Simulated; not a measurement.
All-electron atom: the californium ion Cf4+ in [Hg] 5f(5/2: 6, 7/2: 3) 6p(1/2: 2, 3/2: 3) (not the ground configuration). Method: Dirac Kohn-Sham, BLYP, spin-unpolarised, spherical densities, finite nucleus; Fermi nuclear charge, rms radius 5.84 fm (estimated from 0.836 A^(1/3) + 0.57 fm); computed with a radial shooting solver on a logarithmic mesh with Libxc functionals.

Spin-orbit splittings of the eigenvalues, e(l+1/2) - e(l-1/2), with zeta = 2 splitting/(2l+1) and mean radii in bohr:

shell  occ.  splitting (eV)  zeta (eV)  <r> j=l-1/2  <r> j=l+1/2
2p        6            5267       3511      0.04100      0.05208
3p        6            1234      822.4       0.1249       0.1448
3d       10           240.7      96.27       0.1244       0.1301
4p        6           331.8      221.2       0.2858       0.3240
4d       10           59.55      23.82       0.3182       0.3293
4f       14           16.32      4.663       0.3132       0.3185
5p        6           84.44      56.29       0.6087       0.6892
5d       10           12.58      5.030       0.7568       0.7844
5f        9               ?          ?        1.094        1.122
6p        5           14.40      9.599        1.411        1.634

Estimate the 5f splitting.

Answer. 1.774 eV (zeta = 0.5068 eV).

The calculation behind this took 0.18 s on one thread (processor not recorded).
